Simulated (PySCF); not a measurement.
## Frontier levels across methods

Compound: C4H7Al.
Cartesian coordinates in Å at the PBE0-D3(BJ)/def2-SVP level; atoms count from 1:
```
atom  x, y, z in Å
C1    -1.282    1.447   -0.120
C2    -0.756    0.231   -0.059
C3    -0.735   -1.083    0.565
C4     0.248   -0.721   -0.568
Al5    2.027   -0.094   -0.100
H6    -0.936    2.181   -0.854
H7    -2.092    1.745    0.553
H8    -1.550   -1.772    0.318
H9    -0.347   -1.195    1.584
H10    0.037   -1.161   -1.552
H11    3.095    0.266   -1.222
H12    2.331    0.128    1.446
```

Basis pcSseg-2 throughout (PySCF), one geometry. Isolated species at its PBE0-D3(BJ)/def2-SVP geometry (one conformer only).

Problem. How do the orbital energies, the gap and the dipole change with the method?

Solution. 
```json
{"method": "BLYP", "kind": "GGA", "HOMO (eV)": "-5.92", "LUMO (eV)": "-2.00", "gap (eV)": "3.92", "μ (D)": "0.88", "SCF cycles": "16"}
{"method": "B97-D", "kind": "GGA", "HOMO (eV)": "-6.01", "LUMO (eV)": "-1.99", "gap (eV)": "4.02", "μ (D)": "0.89", "SCF cycles": "16"}
{"method": "OPBE", "kind": "GGA", "HOMO (eV)": "-6.02", "LUMO (eV)": "-1.80", "gap (eV)": "4.22", "μ (D)": "0.85", "SCF cycles": "16"}
{"method": "KT3", "kind": "GGA", "HOMO (eV)": "-6.07", "LUMO (eV)": "-2.02", "gap (eV)": "4.05", "μ (D)": "0.83", "SCF cycles": "16"}
{"method": "PBE", "kind": "GGA", "HOMO (eV)": "-6.07", "LUMO (eV)": "-2.10", "gap (eV)": "3.97", "μ (D)": "0.88", "SCF cycles": "16"}
{"method": "KT2", "kind": "GGA", "HOMO (eV)": "-6.08", "LUMO (eV)": "-2.18", "gap (eV)": "3.90", "μ (D)": "0.85", "SCF cycles": "16"}
{"method": "BP86", "kind": "GGA", "HOMO (eV)": "-6.16", "LUMO (eV)": "-2.16", "gap (eV)": "4.01", "μ (D)": "0.89", "SCF cycles": "15"}
{"method": "LDA", "kind": "LDA", "HOMO (eV)": "-6.23", "LUMO (eV)": "-2.35", "gap (eV)": "3.88", "μ (D)": "0.86", "SCF cycles": "15"}
{"method": "B97-2", "kind": "global hybrid", "HOMO (eV)": "-6.90", "LUMO (eV)": "-1.32", "gap (eV)": "5.59", "μ (D)": "0.85", "SCF cycles": "14"}
{"method": "B3LYP", "kind": "global hybrid", "HOMO (eV)": "-6.95", "LUMO (eV)": "-1.56", "gap (eV)": "5.39", "μ (D)": "0.85", "SCF cycles": "13"}
{"method": "PBE0", "kind": "global hybrid", "HOMO (eV)": "-7.16", "LUMO (eV)": "-1.34", "gap (eV)": "5.82", "μ (D)": "0.84", "SCF cycles": "13"}
{"method": "mPW1PW91", "kind": "global hybrid", "HOMO (eV)": "-7.17", "LUMO (eV)": "-1.34", "gap (eV)": "5.84", "μ (D)": "0.84", "SCF cycles": "13"}
{"method": "BHandHLYP", "kind": "global hybrid", "HOMO (eV)": "-8.11", "LUMO (eV)": "-0.61", "gap (eV)": "7.50", "μ (D)": "0.83", "SCF cycles": "12"}
{"method": "CAM-B3LYP", "kind": "range-separated hybrid", "HOMO (eV)": "-8.45", "LUMO (eV)": "-0.47", "gap (eV)": "7.98", "μ (D)": "0.82", "SCF cycles": "12"}
{"method": "wB97X-D", "kind": "range-separated hybrid", "HOMO (eV)": "-8.97", "LUMO (eV)": "0.27", "gap (eV)": "9.24", "μ (D)": "0.85", "SCF cycles": "13"}
{"method": "HF", "kind": "Hartree–Fock", "HOMO (eV)": "-9.56", "LUMO (eV)": "1.17", "gap (eV)": "10.73", "μ (D)": "0.86", "SCF cycles": "10"}
{"method": "LC-wPBE", "kind": "range-separated hybrid", "HOMO (eV)": "-9.80", "LUMO (eV)": "0.59", "gap (eV)": "10.39", "μ (D)": "0.80", "SCF cycles": "12"}
```

The HOMO spans 3.88 eV, from BLYP down to LC-wPBE, and the gap runs from 3.88 eV (LDA) to 10.73 eV (HF). Over the methods BLYP (0 %), B97-D (0 %), OPBE (0 %), KT3 (0 %), PBE (0 %), KT2 (0 %), BP86 (0 %), LDA (0 %), B97-2 (21 %), B3LYP (20 %), PBE0 (25 %), mPW1PW91 (25 %), BHandHLYP (50 %), HF (100 %), a straight line through the gap against the share of exact exchange rises by 0.68 eV for each 10 % (correlation coefficient 0.999). The dipole ranges from 0.80 D (LC-wPBE) to 0.89 D (B97-D). This basis has no diffuse functions.

Cost: 17 timed runs behind this (inputs of 12 atoms) took 26 to 81 s of wall time each (median 53 s), on one thread of Arm Neoverse V1 or Intel Xeon Platinum 8259CL. Among them: HF/pcSseg-2 NMR shielding, 26 s; BHandHLYP/pcSseg-2 NMR shielding, 47 s; LDA/pcSseg-2 NMR shielding, 50 s; OPBE/pcSseg-2 NMR shielding, 57 s; CAM-B3LYP/pcSseg-2 NMR shielding, 63 s; KT3/pcSseg-2 NMR shielding, 81 s. This isn't a like-for-like benchmark. The hosts were shared with other jobs.
